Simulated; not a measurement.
All-electron atom: Zn II in [Ar] 3d10 4d1 (not the ground configuration).

Method: scalar-relativistic Kohn-Sham, Wu-Cohen GGA, spin-polarised, spherical densities, point nucleus; open shells are filled with parallel spins first; computed with a radial shooting solver on a logarithmic mesh with Libxc functionals.

Energy parts (eV):
total: -48837.459
kinetic: 49615.081
electron-nucleus: -117284.608
Hartree: 20756.267
exchange-correlation: -1924.199

Orbitals (lengths in bohr, moments of r in powers of bohr; <r^-3> diverges for s and p1/2; r(max) is where P^2 peaks):
| orbital | occ. | eigenvalue (eV) | r(max) | <r^-3> | <r^4> |
|---|---|---|---|---|---|
| 1s up | 1 | -9538.531 | 0.03292 | - | 0.00002985 |
| 1s down | 1 | -9538.531 | 0.03292 | - | 0.00002985 |
| 2s up | 1 | -1172.591 | 0.1893 | - | 0.006338 |
| 2s down | 1 | -1172.582 | 0.1893 | - | 0.006338 |
| 2p up | 3 | -1018.852 | 0.1520 | 795.0 | 0.004692 |
| 2p down | 3 | -1018.845 | 0.1520 | 795.0 | 0.004692 |
| 3s up | 1 | -144.1146 | 0.5885 | - | 0.4725 |
| 3s down | 1 | -144.1029 | 0.5885 | - | 0.4724 |
| 3p up | 3 | -98.4633 | 0.5925 | 102.6 | 0.6445 |
| 3p down | 3 | -98.4511 | 0.5925 | 102.6 | 0.6441 |
| 3d up | 5 | -25.1413 | 0.5663 | 9.621 | 2.839 |
| 3d down | 5 | -25.1149 | 0.5663 | 9.632 | 2.801 |
| 4d up | 1 | -4.4477 | 4.771 | 0.2043 | 1655 |

The highest occupied level is 4d up at -4.448 eV. Summed over all electrons, <r^2> = 48.01 bohr^2, which gives a Langevin (diamagnetic) susceptibility term of -38 x 10^-6 cm^3/mol.

Cost: the calculation behind this took 0.18 s on one thread (processor not recorded).
